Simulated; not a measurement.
Mulliken charges of `[OH][Zn][CH2]Br` from PBE/def2-TZVPP (PBE0-D4/def2-TZVP geometry).

```
atom   x (Å)   y (Å)   z (Å)  charge (e)
  O1  -1.992   1.155  -0.976      -0.428
 Zn2  -0.529   0.404  -0.315       0.335
  C3   0.966  -0.532   0.459      -0.244
 Br4   0.259  -2.167   1.275      -0.134
  H5  -1.878   1.987  -1.437       0.183
  H6   1.710  -0.857  -0.266       0.145
  H7   1.465   0.011   1.259       0.145
```

Question: By hand: the dipole of these point charges (1 e Å = 4.8032 D).

Answer: Σ q r = (0.522, 0.302, -0.090) e Å, of length 0.610 e Å = 2.93 D.

Question: How does the dipole of the full density compare? (An estimate is asked.)

Answer: The calculation gave: (0.422, 0.398, -0.160) e Å, 2.89 D; the point charges give 1.01 times that, at 15° from its direction.

Point charges leave out the atoms' own dipoles, such as those of lone pairs, and Mulliken's split depends on the basis, so the close match here is no proof of good charges.

Wall-clock times of runs on this molecule (7 atoms): PBE0-D4/def2-TZVPP single point, 3.7 s; PBE0-D4/def2-TZVP relaxation, 39 s; PBE0-D4/def2-TZVP vibrational analysis, 2.1 min. They ran on 4 threads of Arm Neoverse V2. The hosts were shared with other jobs. The program was a development build.
